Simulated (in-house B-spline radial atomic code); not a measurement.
# LDA exchange-only excitations of Lr II (Lr+)

Method: LDA exchange-only. Computed with an all-electron radial atomic-structure program (B-spline basis): linear response of the closed shell [Rn] 5f14 7s2 with the functional's adiabatic kernel; scalar-relativistic (spin-free one-electron X2C), finite nucleus, no spin-orbit coupling, no double excitations, S, P, D and F terms only; shells from n = 5 respond. Only terms of natural parity with L up to 3 were computed.

Spin-orbit coupling is strong here, so these LS terms don't match observed levels.

Command:
```bash
python run_td.py task.json out
```
Settings (radii: box in bohr, nucleus in fm):
```
Z                        103
electrons                102
configuration            [Rn] 5f14 7s2
hamiltonian              x2c
method                   lda,
box_radius               41.61
rms_radius               5.94651
intervals                73
```

Time taken, with all properties: 1.9 s on 1 thread of Intel(R) Xeon(R) Platinum 8259CL CPU @ 2.50GHz (Skylake/Cascade Lake) (shared host).

The lowest states, in the order of their Tamm-Dancoff energies; the method's threshold (minus the highest occupied level) is 10.642 eV. Labels give the largest channel, * marks a mixed state, and oscillator strengths are full-response dipole values. Semilocal kernels can invert the small singlet-triplet splittings of Rydberg terms. Energies in eV:

```tsv
state	full response	Tamm-Dancoff	oscillator strength
7s → 6d 3D	2.547	2.698	-
7s → 6d 1D	4.012	4.078	-
7s → 7p 3P	4.286	4.393	-
7s → 7p 1P	5.983	6.111	1.97
7s → 8s 3S	7.504	7.515	-
7s → 8s 1S	7.911	7.924	-
7s → 7d 3D	8.741	8.747	-
7s → 8p 3P	8.771	8.779	-
7s → 7d 1D	?	?	-
7s → 8p 1P	?	?	?
```

(1) Where does 7s → 7d 1D lie?

(2) Where does 7s → 8p 1P lie?

(3) How large is the singlet-triplet splitting of 7s → 6d (D terms) in Tamm-Dancoff?

(4) What polarisabilities and dispersion coefficient does the method give?

Answers

(1) At 8.821 eV in full response, 8.823 eV in Tamm-Dancoff.

(2) At 8.947 eV in full response, 8.961 eV in Tamm-Dancoff, oscillator strength 0.0718.

(3) 1.38 eV, from the unrounded values.

(4) Dipole 49.17 bohr³, quadrupole 695.8 bohr⁵, C6 506.9 hartree·bohr⁶ for two such species.
